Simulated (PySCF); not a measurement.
## How methods differ on the excitation energy of Po²⁺

Po²⁺ [Xe] 4f14 5d10 6s2 6p2 (3P) → Po²⁺ [Xe] 4f14 5d10 6s1 6p3 (5S), as a difference of total energies. All numbers are calculated (PySCF 2.14, a scalar-relativistic core potential, in def2-QZVPPD with the def2 core potential (60 electrons)). Correlated levels: valence: 5s2 5p6 5d10 frozen. The calculations carry no spin-orbit coupling.

```
           method  excitation energy (eV)
              UHF                   7.901
    MP2 (valence)                   8.662
SCS-MP2 (valence)                   8.998
   CCSD (valence)                   8.794
CCSD(T) (valence)                   8.815
```

**Question.** How much does correlation contribute at CCSD(T) (valence)?

**Answer.** 8.815 − (7.901) = 0.914 eV, measured against UHF.

Spin-orbit coupling is strong in these open shells (close to jj coupling). The scalar numbers leave it out and a first-order estimate fails, so it can dominate the gap to the real levels.
